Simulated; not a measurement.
Species: neutral fluorine. Configuration: [He] 2s2 2p5.

Method: Dirac Kohn-Sham, BLYP, spin-unpolarised, spherical densities, finite nucleus; open shells fill j = l - 1/2 first; Fermi nuclear charge, rms radius 2.8976 fm; computed with a radial shooting solver on a logarithmic mesh with Libxc functionals.

Energy parts (eV):
| part | energy |
|---|---|
| total | -2716.723 |
| kinetic | 2715.443 |
| electron-nucleus | -6503.730 |
| Hartree | 1352.080 |
| exchange-correlation | -280.516 |

Orbitals (lengths in bohr, moments of r in powers of bohr):
orbital	occ.	eigenvalue (eV)	<r^2>
1s1/2	2	-664.1916	0.04199
2s1/2	2	-29.7704	1.232
2p1/2	2	-11.1594	1.643
2p3/2	3	-11.0952	1.651

The highest occupied level is 2p3/2 at -11.095 eV. The density falls to 0.001 e/bohr^3 at r = 3.14 bohr. The electron density at the nucleus is 466 e/bohr^3. Summed over all electrons, <r^2> = 10.79 bohr^2, which gives a Langevin (diamagnetic) susceptibility term of -8.54 x 10^-6 cm^3/mol.

The calculation behind this took 0.06 s of wall time on one thread (processor not recorded).
